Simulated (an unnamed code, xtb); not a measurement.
## Two structures of GeH4OSn

Structure I is a singlet given by its coordinates and structure II is `[OH][Sn][GeH3]`, a singlet. Both are isolated molecules in the gas phase, relaxed with BLYP-D3(BJ)/def2-SVP; the shapes shown needn't be the lowest conformers.

I (Å):

```tsv
atom	x (Å)	y (Å)	z (Å)
Ge	1.4966	0.9786	0.4900
O	0.4743	-0.7936	0.5909
Sn	-1.4519	0.1653	-0.0950
H	0.7971	-1.3803	-0.1235
H	-0.0814	1.6618	0.0640
H	-1.8474	0.5445	1.6272
H	1.8008	0.7610	-1.0995
```

Close contacts (Å): Ge1–O2 2.05, Ge1–Sn3 3.11, O2–Sn3 2.26, Ge1–H5 1.77, Ge1–H7 1.63, O2–H4 0.98, Sn3–H5 2.04, Sn3–H6 1.81.

II (Å):

```xyz
7

Ge   -0.3970   -0.0241    0.2720
O    -1.6039   -2.6109    2.3180
Sn   -1.0959   -0.7120    2.8711
H    -1.4764   -2.7608    1.3578
H     1.1013    0.3943    0.0855
H    -0.6163   -1.2443   -0.6933
H    -1.2296    1.1522   -0.3424
```

**Question.** Estimate which is lower in electronic energy at CCSD(T)/def2-TZVP, and by roughly how much.

**Answer.** The CCSD(T)/def2-TZVP calculation puts structure II lower, by 58.1 kJ/mol.

Level by level:

| level | geometry | E(II) − E(I) (kJ/mol) | departure from the last row (kJ/mol) | job, with rough time for the two |
| --- | --- | --- | --- | --- |
| BLYP-D3(BJ)/def2-SVP | BLYP-D3(BJ)/def2-SVP | −20.9 | +37.2 | optimisation, 62 s |
| HF/def2-TZVP | BLYP-D3(BJ)/def2-SVP | −63.6 | −5.5 | part of the CCSD(T) run |
| MP2/def2-TZVP | BLYP-D3(BJ)/def2-SVP | −65.2 | −7.1 | part of the CCSD(T) run |
| CCSD(T)/def2-TZVP | BLYP-D3(BJ)/def2-SVP | −58.1 |  | single point, 86 s |

None of the levels shown reverses the order. The largest departure from CCSD(T)/def2-TZVP is that of BLYP-D3(BJ)/def2-SVP, 37.2 kJ/mol. Levels run at GFN2-xTB geometries aren't shown.

With harmonic frequencies from BLYP-D3(BJ)/def2-SVP (ideal gas, rigid rotor, one conformer each, 298.15 K, 1 atm): on the last row, ΔE + ΔZPE = −55.8 kJ/mol. A mode under 50 cm⁻¹ makes harmonic enthalpies and free energies unreliable, so none is given.

The correlated steps freeze 14 core orbitals; the filled d shell of Ge and Sn is correlated, in a basis made for valence electrons. Atoms past krypton carry core potentials in the def2 sets and no spin–orbit term is included. Codes used: unnamed code; the last row on 2 threads of Intel(R) Xeon(R) Platinum 8259CL CPU @ 2.50GHz (Skylake/Cascade Lake) on a shared host.
